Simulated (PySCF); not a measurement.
Here is a job for PySCF.
```python
from pyscf import gto, scf, cc

mol = gto.Mole()
mol.atom = '''
    B    -0.00000000    0.00000000   -0.00000000
    F    -0.00659779    1.30036204   -0.00088081
    F     1.12944220   -0.64446528    0.00325160
    F    -1.12284440   -0.65589676   -0.00237079
'''
mol.basis = 'cc-pvdz'
mol.verbose = 4
mol.build()

mf = scf.RHF(mol)
mf.kernel()

mycc = cc.CCSD(mf)
mycc.kernel()
et = mycc.ccsd_t()
print('E(CCSD(T)) = %.10f' % (mycc.e_tot + et))
```

### Question
What T1 diagnostic does CCSD(T)/cc-pVDZ run with PySCF give?

### Answer
0.011

### Question
Estimate the SCF-reference HOMO-LUMO gap that CCSD(T)/cc-pVDZ returns for this input.

### Answer
22.87 eV

### Question
Estimate the total energy that CCSD(T)/cc-pVDZ returns for this input.

### Answer
-323.8616 Eh

### Question
Give the number of basis functions at the level CCSD(T)/cc-pVDZ.

### Answer
56
